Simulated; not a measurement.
CoC₄BrO₄⁺, that is CoBr(CO)4 with one electron fewer. Charge 1, multiplicity 2. Geometry PBE0-D4/def2-SVP, that of the neutral singlet; atoms count from 1.

```xyz
10

Co   -0.030    0.087    0.012
Br   -0.825    2.329    0.335
C     0.555   -1.557   -0.227
O     0.933   -2.617   -0.381
C     0.083    0.025    1.825
O     0.136    0.034    2.959
C     1.311    0.862   -0.940
O     2.128    1.390   -1.525
C    -1.637   -0.208   -0.785
O    -2.654   -0.344   -1.273
```

Q: Estimate the Mulliken populations from the PBE0/def2-TZVP orbitals of the program.

A: 
```csv
atom,charge (e),spin (α − β),d electrons
Co1,0.27,0.86,7.61
Br2,-0.02,0.11,–
C3,0.08,-0.02,–
O4,0.07,-0.01,–
C5,0.14,0.05,–
O6,0.07,-0.01,–
C7,0.10,-0.05,–
O8,0.09,0.04,–
C9,0.12,0.01,–
O10,0.08,0.01,–
```
Mulliken values and Mayer orders depend strongly on the basis.

Q: Where does the spin sit?

A: Summed by element: Co 0.86, Br 0.11, C -0.01, O 0.04, of 1 unpaired in all. Largest on single atoms: Co1 0.86, Br2 0.11, C5 0.05.

Q: And the Mayer bond orders between bonded heavy atoms (over 0.3)?

A: Co1–Br2 1.10 (2.40 Å); Co1–C3 0.82 (1.76 Å); Co1–C5 0.81 (1.82 Å); Co1–C7 0.69 (1.82 Å); Co1–C9 0.76 (1.82 Å); C3–O4 2.46 (1.14 Å); C5–O6 2.47 (1.14 Å); C7–O8 2.48 (1.14 Å); C9–O10 2.47 (1.14 Å).
